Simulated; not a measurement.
Results of a calculation; reference values are marked as such.
Gd21+, 43 electrons, occupied as [Ar] 3d10 4s2 4p5.75 4d7.25 (fractional occupations, a model configuration).

Level of theory: non-relativistic Kohn-Sham, SCAN, spin-polarised, spherical densities, point nucleus; open shells are filled with parallel spins first (spin-orbit coupling, left out, can overturn this in heavy ions); meta-GGA in the generalised Kohn-Sham scheme; relativity is left out, which matters for an element this heavy (a radial shooting solver on a logarithmic mesh with Libxc functionals).

Energy parts (hartree):
total: -10647.1131
kinetic: 10644.8013
electron-nucleus: -24310.5537
Hartree: 3236.8889
exchange-correlation: -218.2495

Orbitals (lengths in bohr, moments of r in powers of bohr; <r^-3> diverges for s and p1/2):
| orbital | occ. | eigenvalue (hartree) | <r^-3> |
|---|---|---|---|
| 1s up | 1 | -1753.980 | - |
| 1s down | 1 | -1753.969 | - |
| 2s up | 1 | -298.1234 | - |
| 2s down | 1 | -298.0696 | - |
| 2p up | 3 | -284.5123 | 8947 |
| 2p down | 3 | -284.4546 | 8948 |
| 3s up | 1 | -82.57329 | - |
| 3s down | 1 | -82.53003 | - |
| 3p up | 3 | -76.50662 | 1841 |
| 3p down | 3 | -76.45590 | 1842 |
| 3d up | 5 | -65.29392 | 313.6 |
| 3d down | 5 | -65.22292 | 313.6 |
| 4s up | 1 | -31.61056 | - |
| 4s down | 1 | -31.34052 | - |
| 4p up | 3 | -29.11275 | 476.5 |
| 4p down | 2.75 | -28.84487 | 473.9 |
| 4d up | 5 | -24.67617 | 74.80 |
| 4d down | 2.25 | -24.41387 | 74.61 |

The highest occupied level is 4d down at -664.34 eV. The electron density at the nucleus is 1.866e+05 e/bohr^3. The spin density at the nucleus is 2.099 e/bohr^3 (1s -0.689, 2s -0.157, 3s -0.421, 4s 3.366).

Run time: the calculation behind this took 0.13 s of wall time on one thread (processor not recorded).
